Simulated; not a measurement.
Species: Th3+. Configuration: [Rn] 5f1. Calculated with a radial shooting solver on a logarithmic mesh with Libxc functionals: Dirac Kohn-Sham, PBE, spin-unpolarised, spherical densities, point nucleus; open shells fill j = l - 1/2 first.

Unscreened Slater integrals over Kohn-Sham orbitals (cm^-1). Large and small components are both included. Empty in this configuration: 5f7/2.

| integral | value |
|---|---|
| F0(5f5/2,5f5/2) | 127650 |
| F2(5f5/2,5f5/2) | 62501 |
| F4(5f5/2,5f5/2) | 40239 |
| F0(5f5/2,6p3/2) | 110770 |
| F2(5f5/2,6p3/2) | 52069 |
| G2(5f5/2,6p3/2) | 38518 |
| G4(5f5/2,6p3/2) | 27864 |
| F0(5f5/2,6p1/2) | 119190 |
| G2(5f5/2,6p1/2) | 47029 |
| F0(5f5/2,6s1/2) | 126820 |
| G3(5f5/2,6s1/2) | 43860 |
| F0(5f5/2,5f7/2) | 126180 |
| F2(5f5/2,5f7/2) | 61728 |
| F4(5f5/2,5f7/2) | 39720 |
| G2(5f5/2,5f7/2) | 61678 |
| G4(5f5/2,5f7/2) | 39694 |
| G6(5f5/2,5f7/2) | 28905 |
| F0(6p3/2,6p3/2) | 102160 |
| F2(6p3/2,6p3/2) | 56202 |
| F0(6p3/2,6p1/2) | 107600 |
| G2(6p3/2,6p1/2) | 56324 |
| F0(6p3/2,6s1/2) | 112090 |
| G1(6p3/2,6s1/2) | 67345 |
| F0(6p3/2,5f7/2) | 109910 |
| F2(6p3/2,5f7/2) | 52164 |
| G2(6p3/2,5f7/2) | 39311 |
| G4(6p3/2,5f7/2) | 28325 |
| F0(6p1/2,6p1/2) | 114480 |
| F0(6p1/2,6s1/2) | 120340 |
| G1(6p1/2,6s1/2) | 82589 |
| F0(6p1/2,5f7/2) | 118090 |
| G4(6p1/2,5f7/2) | 33657 |
| F0(6s1/2,6s1/2) | 127530 |
| F0(6s1/2,5f7/2) | 125490 |
| G3(6s1/2,5f7/2) | 43891 |
| F0(5f7/2,5f7/2) | 124750 |
| F2(5f7/2,5f7/2) | 61016 |
| F4(5f7/2,5f7/2) | 39250 |
| F6(5f7/2,5f7/2) | 28575 |

Timing: the calculation behind this needed 0.28 s (wall time) on one thread (processor not recorded).
